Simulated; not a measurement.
Question: Coulomb parameter of the 5f shell of the protactinium ion Pa2+ in the model configuration [Rn] 5f1 6d1 7s1, as a second difference U = [E(n + 0.5) + E(n - 0.5) - 2 E(n)] / (0.5)^2 with all orbitals relaxed. "Bare": the charge of the atom changes with n. "Screened": the 7s shell takes up the change at fixed total charge, which measures U(5f,5f) + U(7s,7s) - 2 U(5f,7s). All-electron calculation, scalar-relativistic Kohn-Sham, r2SCAN, spin-unpolarised, spherical densities, finite nucleus; meta-GGA in the generalised Kohn-Sham scheme; Fermi nuclear charge, rms radius 5.6995 fm. Program: a radial shooting solver on a logarithmic mesh with Libxc functionals. Estimate both.

Answer: U(bare) = 12.470 eV, U(screened by 7s) = 3.168 eV, against the Slater integral F0(5f,5f) = 17.222 eV with frozen orbitals.

Time and hardware: 5 timed runs behind this needed 0.17 to 0.18 s of wall time each (median 0.17 s), on one thread (processor not recorded).
